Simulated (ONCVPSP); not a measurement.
**PBEsol ONCV dataset for tellurium (Te), fully relativistic all-electron reference.**

| Item | Value |
| --- | --- |
| Element | Te (Z = 52) |
| Generator | ONCVPSP 4.0.1 |
| Type | optimised norm-conserving Vanderbilt (ONCV) |
| Functional | PBEsol |
| Relativity | fully relativistic |
| Frozen core | [Kr] |
| Valence charge | 16 |
| Reference configuration | 4d10 5s1.75 5p4.25 |
| Partial waves | 5s: rc 1.50 bohr, ncon 4, nbas 7, qcut 5.7 1/bohr, 2 projectors, debl 1.4 Ha; 5p: rc 1.60 bohr, ncon 4, nbas 7, qcut 5.4 1/bohr, 2 projectors, debl 2.9 Ha; 4d: rc 1.15 bohr, ncon 4, nbas 9, qcut 13.4 1/bohr, 2 projectors, debl 3 Ha |
| Local potential | polynomial inside 1.00 bohr (lpopt 5, dvloc0 6 Ha) |
| Core correction | none |

Open shells are filled in proportion to 2j + 1.

(1) Does this generation succeed?

Answers

(1) No. ONCVPSP 4.0.1 stopped with "optimize: ERROR ps0norm > uunorm, code will stop": the continuity conditions at rc already need more norm inside rc than the all-electron wave has, so norm conservation cannot be met. It happened in the s channel.

Time and hardware: the ONCVPSP run behind this lasted 0.38 s of wall time on one thread (processor not recorded).
